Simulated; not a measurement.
The cluster Ge₅H₇⁺ (the lowest singlet isomer of a short search). Total charge 1; singlet. Geometry r2SCAN-D4/def2-SVP, basis def2-TZVP.

```xyz
12

Ge   -0.465   -1.213    1.446
Ge    1.008    0.533   -0.318
Ge    0.073   -1.729   -0.843
Ge   -0.749    1.175    1.342
Ge    0.370    1.813   -2.332
H     2.403    0.449    0.308
H     1.077   -2.846   -1.111
H    -1.117    1.284   -2.141
H     0.800   -1.496    2.295
H    -2.015    1.655    0.640
H    -0.298    2.003    2.542
H    -1.088   -1.628   -1.828
```

```
run  HOMO (eV)  LUMO (eV)
  A     -10.93      -7.26
  B     -10.16      -8.05
  C     -10.66      -7.68
  D     -10.29      -7.94
  E     -12.75      -5.53
  F     -10.37      -7.99
```

The structure comes from a short search, and lower isomers may exist.

**Question.** The runs used B97M-V, PBE, PBE0, r2SCAN, r2SCANh, ωB97X-V. Estimate which is which.

**Answer.** A PBE0 (25 % exact exchange); B PBE (0 % exact exchange); C r2SCANh (10 % exact exchange); D B97M-V (0 % exact exchange); E ωB97X-V (range-separated); F r2SCAN (0 % exact exchange). Exact exchange lowers occupied and raises empty levels; among semilocal functionals meta-GGAs tend to open the gap a little, and such runs are hard to tell apart. The gap grows from 2.10 eV (PBE) to 7.22 eV (ωB97X-V). The restricted singlet is unstable towards broken spin symmetry in Hartree–Fock (as tested in another run); at PBE0-D4/def2-TZVP, PBE-D4/def2-TZVP, r2SCANh-D4/def2-TZVP, B97M-V/def2-TZVP and others this wasn't settled.

Wall times with 12 atoms in the input: PBE-D4/def2-TZVP single point, 4.5 s; r2SCAN-D4/def2-TZVP single point, 9 s; B97M-V/def2-TZVP single point, 17 s; r2SCANh-D4/def2-TZVP single point, 17 s; PBE0-D4/def2-TZVP single point, 23 s; wB97X-V/def2-TZVP single point, 25 s. They ran on 4 threads of Intel Xeon Platinum 8259CL. This isn't a like-for-like benchmark. The hosts were shared, and the program was a development build.
